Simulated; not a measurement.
All-electron atom: Cn in [Hg] 5f14 6p5 6d10 7s2 7p1 (a chosen configuration; the ground configuration is not known). All-electron calculation, Dirac Kohn-Sham, PW91, spin-unpolarised, spherical densities, point nucleus; open shells fill j = l - 1/2 first. Program: a radial shooting solver on a logarithmic mesh with Libxc functionals.

Unscreened Slater integrals over Kohn-Sham orbitals (eV). Large and small components are both included. Empty in this configuration: 7p3/2.

integral           value
F0(7p1/2,7p1/2)   7.9619
F0(7p1/2,6d5/2)   9.6379
G3(7p1/2,6d5/2)   2.1101
F0(7p1/2,7s1/2)   8.9441
G1(7p1/2,7s1/2)   5.6511
F0(7p1/2,6d3/2)   9.7786
G1(7p1/2,6d3/2)   2.5302
F0(7p1/2,7p3/2)   6.0450
G2(7p1/2,7p3/2)   2.4244
F0(6d5/2,6d5/2)   14.152
F2(6d5/2,6d5/2)   7.4429
F4(6d5/2,6d5/2)   4.9614
F0(6d5/2,7s1/2)   11.712
G2(6d5/2,7s1/2)   4.3237
F0(6d5/2,6d3/2)   14.693
F2(6d5/2,6d3/2)   7.7202
G2(6d5/2,6d3/2)   7.6728
G4(6d5/2,6d3/2)   5.1301
F0(6d5/2,7p3/2)   6.6170
F2(6d5/2,7p3/2)   1.7507
G1(6d5/2,7p3/2)  0.77202
G3(6d5/2,7p3/2)  0.58091
F0(7s1/2,7s1/2)   10.437
F0(7s1/2,6d3/2)   11.975
G2(7s1/2,6d3/2)   3.8211
F0(7s1/2,7p3/2)   6.4150
G1(7s1/2,7p3/2)   2.1152
F0(6d3/2,6d3/2)   15.307
F2(6d3/2,6d3/2)   8.1042
F0(6d3/2,7p3/2)   6.6589
F2(6d3/2,7p3/2)   1.5960
G1(6d3/2,7p3/2)  0.55174
G3(6d3/2,7p3/2)  0.44622
F0(7p3/2,7p3/2)   5.0959
F2(7p3/2,7p3/2)   2.5775

Run time: the run behind this needed 0.27 s of wall time on one thread (processor not recorded).
